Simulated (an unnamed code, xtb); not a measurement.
One start, two levels: SbF5 (intended: SMILES [F][Sb]([F])([F])([F])[F]), bond Sb1-F2 stretched by 1.4 A.

```xyz
6

Sb    -0.1265    -0.1919     0.0341
F      1.6617     2.5350    -0.4134
F     -1.1574    -1.7568     0.3017
F     -1.4820     0.8417     0.8844
F     -0.1916    -0.4665    -1.8481
F      1.2956    -0.9613     1.0414
```
Charge 0, spin multiplicity 1.

With GFN2-xTB as run in xtb 6.7.1 the first stationary point (minimum) lies 64.6 kcal/mol below the start; the intended bonds are there; point group D3h.

Task: What does B3LYP (VWN5)/def2-TZVP with def2 ECPs, restricted as run in the unnamed code give from the same start?

Result: The same connectivity: the first stationary point (minimum) lies 99.2 kcal/mol below the start; the intended bonds are there; point group D3h.
Bonds (Å): Sb1–F2 1.874, Sb1–F3 1.874, Sb1–F4 1.864, Sb1–F5 1.864, Sb1–F6 1.864; angles (°): F2–Sb1–F3 179.9, F2–Sb1–F4 90.0, F2–Sb1–F5 90.1, F2–Sb1–F6 90.0, F3–Sb1–F4 89.9, F3–Sb1–F5 90.1, F3–Sb1–F6 90.0, F4–Sb1–F5 119.9, F4–Sb1–F6 120.3, F5–Sb1–F6 119.8.  Bonds are judged by distance (1.2 times the sum of covalent radii, 1.32 for bridging hydrogen, 1.5 where pieces are held stiffly; atoms across a flat four-ring of two O, N, S or halogen bridges, and doubly bridged s-block atoms, are not joined).
